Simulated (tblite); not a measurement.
A geometry optimisation, step by step.

Species: CH₁₁BO₂Si₄.
Numbering: `[SiH3:1][CH2:2][Si@H:3]1[O:4][BH:5][SiH2:6][O:7][SiH2:8]1` (hydrogens: H9, H10, H11 on Si1; H12, H13 on C2; H14 on Si3; H15 on B5; H16, H17 on Si6; H18, H19 on Si8)

Computed with GFN2-xTB (tblite), gas phase: L-BFGS steps from a force-field or distance-geometry start until the largest atomic force falls under 0.01 eV/Å. 6 of its 168 geometries are shown.

Step 0: E = -657.2324 eV, largest atomic force 3.249 eV/Å
```
atom  x, y, z in Å  |  force x, y, z in eV/Å
Si1    -2.715    0.456   -0.333   -0.706   0.779  -0.438
C2     -1.944   -1.122    0.262   -0.140  -1.104   0.558
Si3    -0.069   -1.050    0.111    0.245   0.316  -1.461
O4      0.355   -0.592   -1.510    2.429  -0.803   2.003
B5      1.818   -0.496   -1.506   -2.375  -0.205   0.104
Si6     2.690    0.942   -0.509    0.406  -0.104   0.539
O7      2.483    0.684    1.187   -1.931   0.146  -1.473
Si8     0.794    0.515    1.495    1.203   0.196   0.509
H9     -2.294    1.579    0.516   -0.076  -0.031  -0.023
H10    -4.190    0.331   -0.259    0.220   0.048  -0.028
H11    -2.324    0.709   -1.726   -0.101   0.027   0.076
H12    -2.323   -1.975   -0.336    0.090   0.417   0.527
H13    -2.214   -1.290    1.345    0.351  -0.035  -1.168
H14     0.496   -2.362    0.434    0.035  -0.376  -0.193
H15     2.467   -1.383   -1.922   -0.367  -0.108  -0.363
H16     2.132    2.246   -0.887    0.138   0.214   0.228
H17     4.135    0.925   -0.806   -0.063   0.173   0.467
H18     0.120    1.796    1.264    0.233   0.208   0.186
H19     0.574    0.097    2.890    0.410   0.240  -0.051
```

Step 33: E = -658.8650 eV, largest atomic force 0.170 eV/Å
```
atom  x, y, z in Å  |  force x, y, z in eV/Å
Si1    -2.780    0.490   -0.456    0.027  -0.026   0.043
C2     -1.942   -1.112    0.138    0.085   0.012  -0.028
Si3    -0.061   -1.195    0.460    0.038   0.133  -0.002
O4      0.773   -1.136   -0.964   -0.059  -0.020  -0.054
B5      1.802   -0.547   -1.563   -0.078  -0.101  -0.064
Si6     2.738    0.940   -0.651   -0.107  -0.092  -0.030
O7      2.151    0.988    0.893   -0.075  -0.077  -0.042
Si8     0.804    0.545    1.698    0.031   0.052   0.099
H9     -2.436    1.605    0.429    0.056   0.024  -0.011
H10    -4.238    0.322   -0.384    0.006  -0.047  -0.035
H11    -2.424    0.796   -1.844    0.048  -0.008   0.018
H12    -2.207   -1.907   -0.561   -0.033  -0.018   0.066
H13    -2.381   -1.382    1.102   -0.070  -0.035  -0.119
H14     0.245   -2.587    0.856    0.050   0.012   0.003
H15     2.068   -0.973   -2.645   -0.022   0.092   0.141
H16     2.418    2.271   -1.181    0.010   0.131  -0.053
H17     4.183    0.897   -0.417    0.059  -0.036   0.041
H18    -0.028    1.755    1.763   -0.002   0.024   0.017
H19     1.307    0.242    3.040    0.036  -0.018   0.008
```

Step 67: E = -658.9265 eV, largest atomic force 0.057 eV/Å
```
atom  x, y, z in Å  |  force x, y, z in eV/Å
Si1    -2.673    0.449   -0.513    0.009   0.016   0.004
C2     -1.938   -1.173    0.143   -0.002   0.001  -0.014
Si3    -0.083   -1.161    0.572    0.003   0.010   0.002
O4      0.652   -1.108   -0.904    0.027   0.015   0.001
B5      1.608   -0.483   -1.576   -0.003   0.008  -0.004
Si6     2.643    0.958   -0.698   -0.018  -0.044  -0.031
O7      1.982    1.140    0.802    0.011   0.018  -0.005
Si8     0.808    0.587    1.785    0.009  -0.006  -0.021
H9     -2.347    1.542    0.406    0.001   0.044   0.013
H10    -4.134    0.333   -0.596   -0.009  -0.027  -0.015
H11    -2.157    0.748   -1.851    0.023   0.004  -0.008
H12    -2.101   -1.950   -0.604   -0.033  -0.035   0.005
H13    -2.486   -1.487    1.030    0.003   0.017   0.017
H14     0.319   -2.518    0.997    0.019  -0.034   0.004
H15     1.775   -0.860   -2.688    0.005   0.023   0.005
H16     2.573    2.318   -1.256   -0.027  -0.006   0.008
H17     4.061    0.695   -0.398   -0.007  -0.004   0.017
H18    -0.034    1.762    2.044   -0.007  -0.003   0.011
H19     1.521    0.214    3.014   -0.004   0.001   0.011
```

Step 100: E = -658.9415 eV, largest atomic force 0.030 eV/Å
```
atom  x, y, z in Å  |  force x, y, z in eV/Å
Si1    -2.569    0.445   -0.572    0.010  -0.013  -0.002
C2     -1.935   -1.154    0.238    0.018   0.011   0.004
Si3    -0.063   -1.211    0.585   -0.001  -0.005   0.000
O4      0.621   -1.109   -0.913   -0.014  -0.019   0.002
B5      1.527   -0.437   -1.605   -0.018   0.007   0.003
Si6     2.577    0.980   -0.714    0.001   0.005   0.006
O7      1.909    1.174    0.783    0.006   0.004  -0.005
Si8     0.818    0.533    1.807    0.010   0.001  -0.005
H9     -2.411    1.567    0.358    0.005   0.006   0.000
H10    -3.994    0.292   -0.892   -0.019  -0.007  -0.002
H11    -1.845    0.723   -1.815    0.012   0.003  -0.008
H12    -2.199   -1.999   -0.399   -0.005  -0.001  -0.006
H13    -2.458   -1.312    1.181   -0.014  -0.006   0.004
H14     0.353   -2.584    0.941   -0.008  -0.001   0.008
H15     1.637   -0.751   -2.743    0.010  -0.001  -0.013
H16     2.528    2.344   -1.264   -0.009  -0.011   0.026
H17     3.985    0.678   -0.400    0.005   0.016  -0.008
H18    -0.084    1.647    2.129    0.010   0.018   0.004
H19     1.595    0.181    3.003   -0.001  -0.008  -0.006
```

Step 134: E = -658.9454 eV, largest atomic force 0.020 eV/Å
```
atom  x, y, z in Å  |  force x, y, z in eV/Å
Si1    -2.544    0.442   -0.618   -0.003  -0.006   0.010
C2     -1.944   -1.138    0.251   -0.002  -0.004   0.006
Si3    -0.074   -1.213    0.610    0.006  -0.014  -0.006
O4      0.608   -1.119   -0.890    0.004   0.006   0.000
B5      1.499   -0.436   -1.592   -0.002  -0.010  -0.004
Si6     2.545    0.994   -0.718   -0.004   0.017  -0.010
O7      1.978    1.104    0.828    0.000   0.004  -0.004
Si8     0.853    0.504    1.838   -0.006   0.009   0.007
H9     -2.414    1.583    0.295    0.003   0.004  -0.005
H10    -3.957    0.282   -0.986    0.007   0.003   0.003
H11    -1.773    0.697   -1.838    0.001  -0.001  -0.003
H12    -2.212   -1.998   -0.363    0.001   0.008  -0.003
H13    -2.480   -1.262    1.192    0.006   0.006  -0.008
H14     0.322   -2.592    0.965   -0.007   0.000   0.002
H15     1.603   -0.749   -2.731    0.001  -0.005   0.004
H16     2.386    2.369   -1.222   -0.002  -0.008   0.009
H17     3.985    0.772   -0.505   -0.005   0.000   0.001
H18    -0.008    1.650    2.163   -0.002  -0.005   0.000
H19     1.616    0.119    3.032    0.002  -0.004  -0.001
```

Step 167: E = -658.9535 eV, largest atomic force 0.010 eV/Å
```
atom  x, y, z in Å  |  force x, y, z in eV/Å
Si1    -2.303    0.526   -0.719    0.005  -0.001   0.005
C2     -1.923   -1.072    0.240    0.003   0.000  -0.003
Si3    -0.084   -1.316    0.681    0.002   0.010   0.000
O4      0.673   -1.288   -0.784   -0.003  -0.008   0.001
B5      1.488   -0.548   -1.521    0.001   0.000   0.006
Si6     2.246    1.113   -0.765   -0.003   0.007  -0.004
O7      1.811    1.139    0.827    0.004  -0.002  -0.002
Si8     0.891    0.365    1.923   -0.001   0.000  -0.004
H9     -1.964    1.696    0.097    0.004  -0.009   0.000
H10    -3.736    0.562   -1.038    0.002  -0.002   0.002
H11    -1.547    0.561   -1.976    0.002   0.008  -0.002
H12    -2.260   -1.922   -0.354   -0.002  -0.006  -0.004
H13    -2.508   -1.097    1.159   -0.004   0.004   0.004
H14     0.186   -2.716    1.062   -0.001  -0.002   0.000
H15     1.725   -0.969   -2.603   -0.003  -0.002  -0.007
H16     1.726    2.395   -1.270   -0.003   0.001   0.001
H17     3.710    1.240   -0.680    0.005  -0.003   0.002
H18     0.014    1.407    2.473   -0.004  -0.001   0.001
H19     1.844   -0.065    2.957   -0.002   0.004   0.005
```

**Question.** Summarise the path.

**Answer.** The energy falls by 1.7210 eV from step 0 to step 167; nine tenths of that is first reached at step 23. It falls at every step. The largest force goes from 3.249 to 0.010 eV/Å. Among the bonds O4–B5 changes most, from 1.466 to 1.325 Å; the atoms move by 0.759 Å rms after alignment.

What follows is the cost of the whole relaxation. The run took 3.1 s on Arm Neoverse N1, one thread, shared host with 64 logical CPUs at a one-minute load of 59.
